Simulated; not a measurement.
Reaction (formal hydrolysis of a B–C bond): `N#CB(N)O` + H₂O → `NB(O)O` + `C#N`

Program: an electronic-structure code. Geometries: PBE0-D4/def2-TZVP. ΔE: electronic, gas phase. CBS: MP2 limit from def2 TZ/QZ plus the TZ coupled-cluster correction, frozen cores. This one scheme is used for every species. DFT in def2-TZVPP. HSE06 is defined as in plane-wave codes. One conformer a species, not always the lowest.

```csv
level,ΔE (kJ/mol)
revPBE-D4,-41.0
HSE06-D4,-46.9
CAM-B3LYP-D4,-55.5
PBE-QIDH,-51.8
BLYP,-48.3
r2SCAN0,-54.4
HF/def2-TZVPP,-65.6
MP2/CBS(def2),-48.5
```

Question: What does CCSD(T)/CBS give? (Best estimate.)

Answer: Computed: -51.0 kJ/mol. The listed levels differ from it by 10.0, 4.1, -4.5, -0.8, 2.7, -3.4, -14.6, 2.5 kJ/mol.

Question: What do rigid-rotor, harmonic-oscillator terms from PBE0-D4/def2-TZVP frequencies (298.15 K, 1 bar) make of the CCSD(T)/CBS value? (Estimate.)

Answer: Computed: ΔZPE = +1.5 kJ/mol, ΔH = -51.5 kJ/mol, ΔS = -3 J/(mol·K), ΔG = -50.5 kJ/mol.

Largest T1 diagnostic among the species: 0.014.

In def2-TZVPP, CCSD(T) changes the Hartree–Fock value by +12.6 kJ/mol (the triples alone add +2.5 kJ/mol) and MP2 changes it by +15.2 kJ/mol. At CCSD(T), def2-SVP lies −14.0 kJ/mol from the extrapolated value and def2-TZVPP −1.9 kJ/mol. Leaving LDA and LC-ωPBE aside and taking each functional with its dispersion term where it has one, the values, not all of them listed here, spread over 15.6 kJ/mol, from BHLYP-D4 to revPBE-D4. LDA lies −5.6 kJ/mol from PBE without D4.

CCSD(T)/CBS has its own doubt, a few kJ/mol and more with outer-core shells, so smaller differences from it don't rank the levels.

Wall times of runs on species here (3 to 8 atoms): revPBE-D4/def2-TZVPP single point (4 runs), 0.2 to 2.4 s each; PBE0-D4/def2-TZVP vibrational analysis (4 runs), 0.8 s to 2.7 min each. They ran on 2 threads of Arm Neoverse V1 (where recorded). Some hosts were shared, so the times are rough. The program was a development build.
